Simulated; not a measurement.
Basis-set extrapolation for `CCOCOC(=O)CC` (PBE0-D4/def2-TZVP geometry, frozen core). Multiplicity 1, RHF reference.

|  | def2-TZVPP | def2-QZVPP |
| --- | --- | --- |
| HF | -458.981631 | -459.002670 |
| MP2 correlation | -1.716888 | -1.837873 |
| CCSD(T) correlation | -1.846563 | not run |

Energies in hartree. Use E(X) = E(∞) + A·exp(−7.88·√X) for Hartree–Fock and E(X) = E(∞) + B·X^(−2.97) for correlation, with X = 3 and 4, and add CCSD(T) minus MP2 of the smaller set to the MP2 limit.

**Question.** What is the CCSD(T) energy at the basis-set limit?

**Answer.** HF limit: -459.002670 + (-0.021039) × 0.13774 = -459.00557. MP2 limit: -1.837873 + (-0.120985) × 0.74074 = -1.92749. Higher-order term: -1.846563 − (-1.716888) = -0.12967. Total: -461.06273 hartree, 615.8 kJ/mol below CCSD(T)/def2-TZVPP.

Wall-clock times of runs on this molecule (21 atoms): MP2/def2-QZVPP single point, 10 s; PBE0-D4/def2-TZVP relaxation, 67 s. They ran on one NVIDIA H100 GPU, with 4 threads of AMD EPYC 7R13. The hosts and some GPUs were shared, and the program was a development build.
